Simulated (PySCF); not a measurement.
**EPR parameters of C4H9O3**

Compound: C4H9O3 (doublet state).
Structure used (GFN2-xTB), in Å, numbered top down from 1:
```
atom  x, y, z in Å
C1     1.7096    0.5113    1.6896
O2     0.5437    0.5603    0.9085
C3     0.7807    0.3307   -0.4697
C4    -0.5626    0.3003   -1.1978
C5    -1.3972   -0.8616   -0.7452
O6    -2.3971   -1.2547   -1.6041
O7    -1.7679   -0.9301    0.5836
H8     2.1913   -0.4714    1.6200
H9     2.4267    1.2791    1.3777
H10    1.4050    0.6958    2.7176
H11    1.3053   -0.6272   -0.5999
H12    1.4159    1.1317   -0.8753
H13   -0.3992    0.2041   -2.2700
H14   -1.0749    1.2555   -1.0075
H15   -3.0774   -1.6863   -1.0733
H16   -1.1097   -0.4284    1.0887
```

The hyperfine couplings belong to this conformer and change with its torsions.

As a line formula: `COCC[C](O)O` [radical].

Theory: PySCF, UKS B3LYP, pcH-1 on C H O, non-relativistic, mean-field spin-orbit, GIAO. One conformer (not necessarily the lowest) at the GFN2-xTB geometry, without solvent, vibrations or thermal averaging. A GFN2-xTB geometry isn't a minimum of the functional, and hyperfine couplings can be far from their values at a DFT geometry. No stability test was run, so a lower SCF solution isn't excluded.

```
g1, g2, g3        : 2.00202, 2.00346, 2.00402
g_iso             : 2.00317
Form of g         : rhombic: the two nearest values differ by 28 % of g3 − g1
⟨S²⟩              : 0.7528 (exact 0.7500)
α and β electrons : 29, 28
Basis functions   : 265
```

Isotropic coupling and dipolar principal values T1 to T3, in MHz; ρ(0) is the spin density at the nucleus:

```
atom  isotope  a_iso     T1     T2     T3  Mulliken spin population  ρ(0) (bohr⁻³)
  C1      13C    0.2   -0.3   -0.2    0.5                      0.00         0.0002
  O2      17O    0.1   -0.6    0.1    0.5                      0.00        -0.0002
  C3      13C   24.8   -1.6   -1.2    2.9                      0.01         0.0220
  C4      13C   34.3   -4.7   -3.1    7.8                     -0.04         0.0305
  C5      13C  277.2  -71.7  -71.4  143.1                      0.77         0.2466
  O6      17O  -32.9  -50.0   23.7   26.3                      0.09         0.0543
  O7      17O  -34.2  -49.6   23.8   25.7                      0.09         0.0564
  H8       1H    0.1   -1.0   -0.9    1.9                      0.00         0.0000
  H9       1H    0.0   -0.7   -0.6    1.3                      0.00         0.0000
 H10       1H    0.2   -0.7   -0.7    1.4                      0.00         0.0000
 H11       1H   -1.8   -4.7   -2.6    7.4                      0.01        -0.0004
 H12       1H   -1.3   -2.1   -1.4    3.5                      0.00        -0.0003
 H13       1H    5.2   -6.3   -4.7   10.9                      0.00         0.0012
 H14       1H   82.6   -5.0   -3.3    8.3                      0.07         0.0185
 H15       1H   -9.1  -11.1   -7.3   18.5                      0.00        -0.0020
 H16       1H   -8.6  -11.2   -6.9   18.2                      0.00        -0.0019
```

The Mulliken spin populations are largest on C5 (+0.77), O7 (+0.09), O6 (+0.09) and H14 (+0.07). No atom but C5 exceeds +0.15. The angles at C5 add up to 347.5°, so it is slightly pyramidal.

Under fast tumbling the dipolar parts average out, and these isotropic splittings remain: 2 × 1H (H13/H14, I = 1/2, 3 lines) with 1.57 mT, 2 × 1H (H15/H16, I = 1/2, 3 lines) with 0.31 mT and 2 × 1H (H11/H12, I = 1/2, 3 lines) with 0.06 mT.

Class means assume fast exchange of nuclei equivalent by connectivity; if that motion is slow, each nucleus keeps its own coupling. The 1H value of +43.9 MHz is a mean of couplings from 5.2 to 82.6 MHz in this one geometry, not an average over conformers.

The 13C coupling of C5 (277.2 MHz) shows only in satellite lines or after enrichment, since that isotope makes up about 1.07 % of natural carbon.

The 17O coupling of O6/O7 (mean -33.5 MHz) shows only in satellite lines or after enrichment, since that isotope makes up about 0.038 % of natural oxygen.

Examples of negative spin density at the nucleus (bohr⁻³): H15/H16 (-0.0020).

Cost: the PySCF run behind this (16 atoms in its input) took 54 s of wall time on one thread (processor not recorded).
